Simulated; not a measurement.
`c1sc(-c2sc(-c3sc(-c4sc(-c5sc(-c6sc(-c7sc(-c8scc9c8OCCO9)c8c7OCCO8)c7c6OCCO7)c6c5OCCO6)c5c4OCCO5)c4c3OCCO4)c3c2OCCO3)c2c1OCCO2` with charge -1. The state is a doublet with charge -1. Geometry PBE-D4/def2-SVP, that of the neutral singlet; atoms count from 1.

```xyz
106

C     4.015   13.006    3.966
S     4.062   12.655    2.266
C     3.306   11.080    2.486
C     3.009   10.200    1.393
S     2.191    8.659    1.611
C     2.235    8.291   -0.111
C     1.713    7.048   -0.604
S     1.816    5.583    0.369
C     1.009    4.606   -0.855
C     0.729    3.216   -0.674
S    -0.055    2.238   -1.916
C     0.001    0.783   -0.918
C    -0.542   -0.466   -1.350
S    -0.596   -1.890   -0.315
C    -1.382   -2.870   -1.552
C    -1.688   -4.248   -1.299
S    -0.670   -5.204   -0.224
C    -1.685   -6.633   -0.388
C    -1.398   -7.866    0.279
S    -2.380   -9.314    0.061
C    -1.361  -10.266    1.139
C    -1.639  -11.639    1.446
S    -0.662  -12.579    2.570
C    -1.654  -13.993    2.377
C    -2.690  -13.763    1.492
C    -2.681  -12.432    0.965
O    -3.613  -11.982    0.070
C    -4.764  -12.827    0.025
C    -4.356  -14.294   -0.034
O    -3.642  -14.681    1.141
C    -0.319   -9.476    1.628
C    -0.342   -8.138    1.152
O     0.592   -7.207    1.515
C     1.750   -7.809    2.099
C     1.356   -8.874    3.116
O     0.637   -9.939    2.489
C    -2.738   -6.356   -1.263
C    -2.751   -5.024   -1.767
O    -3.748   -4.559   -2.576
C    -4.888   -5.416   -2.578
C    -4.477   -6.878   -2.709
O    -3.692   -7.282   -1.585
C    -1.596   -2.107   -2.703
C    -1.136   -0.765   -2.580
O    -1.242    0.152   -3.590
C    -2.143   -0.275   -4.612
C    -1.890   -1.734   -4.973
O    -2.137   -2.591   -3.859
C     0.607    1.073    0.308
C     1.011    2.426    0.444
O     1.622    2.907    1.568
C     2.119    1.856    2.401
C     1.083    0.748    2.555
O     0.792    0.142    1.293
C     0.712    5.404   -1.964
C     1.090    6.770   -1.822
O     0.804    7.707   -2.772
C     0.504    7.115   -4.035
C    -0.479    5.960   -3.879
O     0.083    4.919   -3.077
C     2.846    9.335   -0.809
C     3.265   10.404    0.036
O     3.891   11.523   -0.438
C     3.768   11.650   -1.856
C     4.041   10.315   -2.538
O     3.080    9.333   -2.155
C     3.046   10.877    3.842
C     3.447   11.967    4.680
O     3.265   11.950    6.035
C     2.993   10.636    6.526
C     1.964    9.923    5.657
O     2.460    9.742    4.329
H     4.408   13.949    4.360
H    -1.427  -14.920    2.913
H    -5.334  -12.540   -0.881
H    -5.401  -12.648    0.922
H    -5.249  -14.947   -0.093
H    -3.727  -14.470   -0.939
H     2.322   -6.994    2.584
H     2.382   -8.265    1.302
H     2.254   -9.327    3.579
H     0.731   -8.416    3.917
H    -5.473   -5.277   -1.638
H    -5.517   -5.106   -3.435
H    -5.365   -7.540   -2.730
H    -3.897   -7.024   -3.649
H    -1.971    0.385   -5.484
H    -3.196   -0.150   -4.267
H    -0.837   -1.853   -5.322
H    -2.571   -2.062   -5.783
H     2.356    2.313    3.381
H     3.055    1.438    1.964
H     0.149    1.164    2.999
H     1.463   -0.057    3.213
H     1.441    6.750   -4.516
H     0.070    7.915   -4.666
H    -1.422    6.330   -3.413
H    -0.720    5.510   -4.862
H     4.502   12.416   -2.172
H     2.744   12.004   -2.117
H     5.069    9.968   -2.278
H     3.970   10.416   -3.639
H     2.616   10.756    7.561
H     3.934   10.038    6.557
H     1.744    8.913    6.055
H     1.018   10.512    5.632
```

Single mean-field runs in def2-SVP are fitted with def2-universal-jkfit.

**Question.** Estimate the Mulliken populations of the heavy atoms from the PBE0/def2-SVP orbitals of the program.

**Answer.** 
| atom | charge (e) | spin (α − β) |
| --- | --- | --- |
| C1 | -0.20 | 0.06 |
| S2 | 0.11 | 0.01 |
| C3 | -0.15 | -0.03 |
| C4 | -0.15 | 0.07 |
| S5 | 0.15 | 0.03 |
| C6 | -0.19 | -0.01 |
| C7 | -0.21 | 0.08 |
| S8 | 0.14 | 0.04 |
| C9 | -0.14 | 0.00 |
| C10 | -0.15 | 0.05 |
| S11 | 0.16 | 0.04 |
| C12 | -0.15 | 0.03 |
| C13 | -0.14 | 0.03 |
| S14 | 0.13 | 0.04 |
| C15 | -0.20 | 0.06 |
| C16 | -0.19 | 0.01 |
| S17 | 0.14 | 0.04 |
| C18 | -0.15 | 0.06 |
| C19 | -0.14 | -0.02 |
| S20 | 0.16 | 0.03 |
| C21 | -0.16 | 0.08 |
| C22 | -0.15 | -0.03 |
| S23 | 0.11 | 0.02 |
| C24 | -0.21 | 0.07 |
| C25 | 0.20 | -0.03 |
| C26 | 0.12 | 0.06 |
| O27 | -0.36 | 0.01 |
| C28 | 0.14 | 0.00 |
| C29 | 0.13 | 0.00 |
| O30 | -0.36 | 0.00 |
| C31 | 0.14 | -0.03 |
| C32 | 0.13 | 0.05 |
| O33 | -0.36 | 0.00 |
| C34 | 0.14 | 0.00 |
| C35 | 0.13 | 0.00 |
| O36 | -0.36 | 0.00 |
| C37 | 0.10 | -0.01 |
| C38 | 0.20 | 0.03 |
| O39 | -0.34 | 0.00 |
| C40 | 0.13 | 0.00 |
| C41 | 0.14 | 0.00 |
| O42 | -0.36 | 0.00 |
| C43 | 0.21 | 0.00 |
| C44 | 0.10 | 0.03 |
| O45 | -0.36 | 0.00 |
| C46 | 0.14 | 0.00 |
| C47 | 0.13 | 0.00 |
| O48 | -0.34 | 0.00 |
| C49 | 0.13 | 0.02 |
| C50 | 0.14 | 0.00 |
| O51 | -0.36 | 0.00 |
| C52 | 0.14 | 0.00 |
| C53 | 0.14 | 0.00 |
| O54 | -0.36 | 0.00 |
| C55 | 0.10 | 0.05 |
| C56 | 0.21 | -0.02 |
| O57 | -0.34 | 0.00 |
| C58 | 0.14 | 0.00 |
| C59 | 0.14 | 0.00 |
| O60 | -0.36 | 0.01 |
| C61 | 0.21 | 0.05 |
| C62 | 0.10 | -0.02 |
| O63 | -0.36 | 0.00 |
| C64 | 0.14 | 0.00 |
| C65 | 0.13 | 0.00 |
| O66 | -0.34 | 0.00 |
| C67 | 0.12 | 0.05 |
| C68 | 0.20 | -0.03 |
| O69 | -0.36 | 0.00 |
| C70 | 0.13 | 0.00 |
| C71 | 0.14 | 0.00 |
| O72 | -0.36 | 0.00 |
Mulliken values depend strongly on the basis.

**Question.** Where does the spin sit?

**Answer.** Summed by element: C 0.74, S 0.24, O 0.03, H -0.01, of 1 unpaired in all. Largest on single atoms: C21 0.08, C7 0.08, C4 0.07.

**Question.** And the Mayer bond orders between heavy atoms (over 0.3, the first 40 of 87)?

**Answer.** C1–S2 1.09 (1.74 Å); C1–C68 1.51 (1.38 Å); S2–C3 1.12 (1.76 Å); C3–C4 1.24 (1.43 Å); C3–C67 1.43 (1.40 Å); C4–S5 1.07 (1.76 Å); C4–C62 1.44 (1.40 Å); S5–C6 1.08 (1.76 Å); C6–C7 1.16 (1.44 Å); C6–C61 1.45 (1.40 Å); C7–S8 1.06 (1.76 Å); C7–C56 1.45 (1.40 Å); S8–C9 1.07 (1.76 Å); C9–C10 1.30 (1.43 Å); C9–C55 1.40 (1.40 Å); C10–S11 1.05 (1.76 Å); C10–C50 1.39 (1.40 Å); S11–C12 1.05 (1.76 Å); C12–C13 1.30 (1.43 Å); C12–C49 1.39 (1.40 Å); C13–S14 1.07 (1.76 Å); C13–C44 1.39 (1.40 Å); S14–C15 1.06 (1.76 Å); C15–C16 1.18 (1.43 Å); C15–C43 1.43 (1.40 Å); C16–S17 1.07 (1.76 Å); C16–C38 1.44 (1.40 Å); S17–C18 1.06 (1.76 Å); C18–C19 1.28 (1.43 Å); C18–C37 1.40 (1.40 Å); C19–S20 1.07 (1.76 Å); C19–C32 1.40 (1.40 Å); S20–C21 1.05 (1.76 Å); C21–C22 1.25 (1.43 Å); C21–C31 1.42 (1.40 Å); C22–S23 1.12 (1.76 Å); C22–C26 1.43 (1.40 Å); S23–C24 1.09 (1.74 Å); C24–C25 1.51 (1.38 Å); C25–C26 1.20 (1.43 Å).
